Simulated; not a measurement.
`c1sc(-c2sc(-c3sc(-c4sc(-c5scc6c5OCCO6)c5c4OCCO5)c4c3OCCO4)c3c2OCCO3)c2c1OCCO2`. The state is a singlet with charge 0. Geometry r2SCAN-D4/def2-SVP; atoms count from 1.

Cartesian coordinates in Å:
```
C 2.999 -0.474 -8.358
S 1.756 -1.486 -7.707
C 1.931 -0.806 -6.100
C 1.143 -1.234 -4.983
S 1.319 -0.545 -3.381
C 0.048 -1.551 -2.713
C -0.328 -1.449 -1.333
S -0.343 0.100 -0.512
C -0.859 -0.611 1.005
C -1.060 0.157 2.194
S -1.577 -0.555 3.711
C -1.598 0.994 4.530
C -1.962 1.099 5.916
S -3.234 0.116 6.607
C -3.017 0.787 8.183
C -2.028 1.742 8.179
C -1.416 1.915 6.897
O -0.371 2.759 6.693
C 0.233 3.170 7.915
C -0.822 3.564 8.929
O -1.629 2.443 9.275
C -1.210 2.002 3.659
C -0.899 1.529 2.356
O -0.507 2.353 1.347
C -0.803 3.720 1.620
C -0.416 4.076 3.043
O -1.179 3.321 3.977
C -1.026 -1.982 0.842
C -0.720 -2.457 -0.461
O -0.756 -3.777 -0.777
C -1.518 -4.528 0.160
C -1.126 -4.173 1.582
O -1.417 -2.804 1.853
C -0.469 -2.383 -3.697
C 0.154 -2.210 -4.962
O -0.210 -2.918 -6.066
C -1.484 -3.538 -5.913
C -1.593 -4.204 -4.555
O -1.506 -3.240 -3.512
C 2.925 0.164 -6.116
C 3.528 0.353 -7.395
O 4.524 1.257 -7.600
C 4.619 2.201 -6.538
C 4.558 1.509 -5.189
O 3.297 0.870 -5.014
H 3.278 -0.531 -9.409
H -3.619 0.460 9.029
H 0.883 4.024 7.673
H 0.855 2.350 8.322
H -0.358 3.919 9.861
H -1.456 4.371 8.514
H -1.884 3.904 1.468
H -0.232 4.317 0.893
H 0.663 3.883 3.199
H -0.622 5.136 3.249
H -2.597 -4.333 0.008
H -1.315 -5.589 -0.046
H -0.045 -4.360 1.731
H -1.696 -4.767 2.310
H -1.575 -4.276 -6.724
H -2.283 -2.780 -6.024
H -2.567 -4.703 -4.443
H -0.789 -4.956 -4.439
H 5.579 2.724 -6.665
H 3.797 2.939 -6.614
H 5.370 0.760 -5.113
H 4.662 2.234 -4.369
```

Single mean-field runs in def2-SVP are fitted with def2-universal-jkfit.

(1) Estimate the Mulliken populations of the heavy atoms from the PBE0/def2-SVP orbitals of the program.

(2) And the Mayer bond orders between heavy atoms (over 0.3, the first 40 of 54)?

Results:

(1) 
| atom | charge (e) |
| --- | --- |
| C1 | -0.18 |
| S2 | 0.14 |
| C3 | -0.15 |
| C4 | -0.14 |
| S5 | 0.18 |
| C6 | -0.20 |
| C7 | -0.20 |
| S8 | 0.18 |
| C9 | -0.13 |
| C10 | -0.14 |
| S11 | 0.18 |
| C12 | -0.20 |
| C13 | -0.21 |
| S14 | 0.12 |
| C15 | -0.17 |
| C16 | 0.16 |
| C17 | 0.22 |
| O18 | -0.34 |
| C19 | 0.13 |
| C20 | 0.13 |
| O21 | -0.35 |
| C22 | 0.22 |
| C23 | 0.12 |
| O24 | -0.35 |
| C25 | 0.14 |
| C26 | 0.14 |
| O27 | -0.33 |
| C28 | 0.11 |
| C29 | 0.23 |
| O30 | -0.34 |
| C31 | 0.13 |
| C32 | 0.14 |
| O33 | -0.36 |
| C34 | 0.23 |
| C35 | 0.11 |
| O36 | -0.36 |
| C37 | 0.14 |
| C38 | 0.13 |
| O39 | -0.33 |
| C40 | 0.13 |
| C41 | 0.20 |
| O42 | -0.35 |
| C43 | 0.13 |
| C44 | 0.14 |
| O45 | -0.35 |
Mulliken values depend strongly on the basis.

(2) C1–S2 1.11 (1.73 Å); C1–C41 1.52 (1.38 Å); S2–C3 1.13 (1.75 Å); C3–C4 1.21 (1.43 Å); C3–C40 1.45 (1.39 Å); C4–S5 1.10 (1.75 Å); C4–C35 1.47 (1.39 Å); S5–C6 1.09 (1.75 Å); C6–C7 1.11 (1.43 Å); C6–C34 1.49 (1.39 Å); C7–S8 1.09 (1.75 Å); C7–C29 1.49 (1.39 Å); S8–C9 1.10 (1.75 Å); C9–C10 1.22 (1.43 Å); C9–C28 1.46 (1.39 Å); C10–S11 1.10 (1.75 Å); C10–C23 1.46 (1.39 Å); S11–C12 1.09 (1.75 Å); C12–C13 1.10 (1.44 Å); C12–C22 1.50 (1.39 Å); C13–S14 1.14 (1.75 Å); C13–C17 1.49 (1.39 Å); S14–C15 1.12 (1.73 Å); C15–C16 1.52 (1.38 Å); C16–C17 1.17 (1.43 Å); C16–O21 1.08 (1.36 Å); C17–O18 1.12 (1.36 Å); O18–C19 0.94 (1.42 Å); C19–C20 1.06 (1.52 Å); C20–O21 0.94 (1.42 Å); C22–C23 1.19 (1.42 Å); C22–O27 1.12 (1.36 Å); C23–O24 1.10 (1.36 Å); O24–C25 0.93 (1.43 Å); C25–C26 1.06 (1.52 Å); C26–O27 0.94 (1.42 Å); C28–C29 1.20 (1.42 Å); C28–O33 1.10 (1.36 Å); C29–O30 1.12 (1.36 Å); O30–C31 0.94 (1.42 Å).
